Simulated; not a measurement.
All-electron atom: Ir IV in [Xe] 4f14 5d6.

All-electron calculation, scalar-relativistic Kohn-Sham, B86b exchange with PBE correlation, spin-polarised, spherical densities, finite nucleus; open shells are filled with parallel spins first (spin-orbit coupling, left out, can overturn this in heavy ions); Fermi nuclear charge, rms radius 5.4032 fm. Program: a radial shooting solver on a logarithmic mesh with Libxc functionals.

Energy parts (hartree):
part                       energy
total                 -17823.3893
kinetic                19806.9050
electron-nucleus      -44132.9498
Hartree                 6849.1516
exchange-correlation    -346.4962

Orbitals (lengths in bohr, moments of r in powers of bohr; r(90%) holds 90 % of the orbital's charge):
orbital  occ.  eigenvalue (hartree)      <r^2>  r(90%)      <r>
1s up       1             -2798.037  0.0004196  0.0318  0.01744
1s down     1             -2798.038  0.0004196  0.0318  0.01744
2s up       1             -490.4675   0.006418   0.114  0.07362
2s down     1             -490.4573   0.006418   0.114  0.07362
2p up       3             -426.3632   0.005363   0.108  0.06624
2p down     3             -426.3551   0.005363   0.108  0.06624
3s up       1             -115.6116    0.04148   0.279   0.1905
3s down     1             -115.6082    0.04148   0.279   0.1905
3p up       3             -96.85717    0.04243   0.286   0.1913
3p down     3             -96.85332    0.04243   0.286   0.1913
3d up       5             -76.18182    0.03516   0.269   0.1733
3d down     5             -76.17473    0.03516   0.269   0.1733
4s up       1             -25.58330     0.2022   0.607   0.4233
4s down     1             -25.57368     0.2023   0.607   0.4234
4p up       3             -19.42959     0.2307   0.654   0.4505
4p down     3             -19.42072     0.2307   0.654   0.4505
4d up       5             -11.86270     0.2648   0.715   0.4784
4d down     5             -11.85238     0.2645   0.715   0.4782
4f up       7              -3.45538     0.3521   0.871   0.5359
4f down     7              -3.43858     0.3479   0.864   0.5334
5s up       1              -4.78971      1.073    1.40   0.9784
5s down     1              -4.71278      1.061    1.39   0.9726
5p up       3              -3.20210      1.436    1.63    1.128
5p down     3              -3.10473      1.420    1.63    1.121
5d up       5              -1.40189      2.730    2.32    1.538
5d down     1              -1.28983      2.799    2.36    1.553
6s up       0              -1.18409      6.264    3.38    2.369
6s down     0              -1.10828      6.564    3.47    2.425
6p up       0              -0.85090      9.257    4.12    2.879
6p down     0              -0.79625      9.809    4.25    2.964

The highest occupied level is 5d down at -35.098 eV. Summed over all electrons, <r^2> = 37.22 bohr^2, which gives a Langevin (diamagnetic) susceptibility term of -29.5 x 10^-6 cm^3/mol. The electron density at the nucleus is 1.949e+06 e/bohr^3 (large components only). The spin density at the nucleus is -23.30 e/bohr^3 (1s -0.18, 2s -2.37, 3s 0.15, 4s 2.73, 5s -23.64). Spin moment in Bohr magnetons: 4. The density falls to 0.001 e/bohr^3 at r = 3.35 bohr.

Cost: the calculation behind this needed 0.34 s (wall time) on one thread (processor not recorded).
